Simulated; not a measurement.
C2H6FNSi, SMILES `C=NC(F)[SiH3]`. Charge 0, multiplicity 1.

| atom | x (Å) | y (Å) | z (Å) |
| --- | --- | --- | --- |
| C1 | -0.480 | 1.666 | 1.049 |
| N2 | -0.764 | 0.467 | 0.780 |
| C3 | 0.237 | -0.479 | 0.507 |
| F4 | 1.547 | -0.014 | 0.693 |
| Si5 | 0.056 | -1.071 | -1.306 |
| H6 | -1.296 | 2.363 | 1.230 |
| H7 | 0.543 | 2.041 | 1.112 |
| H8 | 0.107 | -1.323 | 1.195 |
| H9 | 0.178 | 0.114 | -2.190 |
| H10 | -1.267 | -1.719 | -1.476 |
| H11 | 1.138 | -2.045 | -1.595 |

Q: What are the harmonic wavenumbers in cm⁻¹ at PBE0-D4/def2-TZVP (finite differences of forces, unscaled)? (An estimate is asked.)

A: the program gave: 130, 135, 205, 300, 337, 523, 617, 654, 672, 834, 902, 933, 941, 1005, 1057, 1065, 1219, 1223, 1328, 1492, 1746, 2236, 2249, 2254, 3049, 3084, 3184.

Q: Is this a minimum?

A: Yes, all 27 modes are real.

Q: Give the ideal-gas thermochemistry at 298.15 K and 1 bar (rigid rotor, harmonic oscillator; point group C1, symmetry number 1).

A: Zero-point energy 199.6 kJ/mol; H(298) − E = 219.2 kJ/mol; entropy 331.2 J/(mol·K), of which translation 165.1, rotation 110.8, vibration 55.3; G(298) − E = 120.4 kJ/mol.

Q: Rotational constants (cm⁻¹)?

A: 0.2155, 0.09369, 0.07363.

Wall times of runs on this molecule (11 atoms): PBE0-D4/def2-TZVP relaxation, 38 s; PBE0-D4/def2-TZVP vibrational analysis, 2.4 min. They ran on 4 threads of Arm Neoverse V1. The hosts were shared with other jobs. The program was a development build.
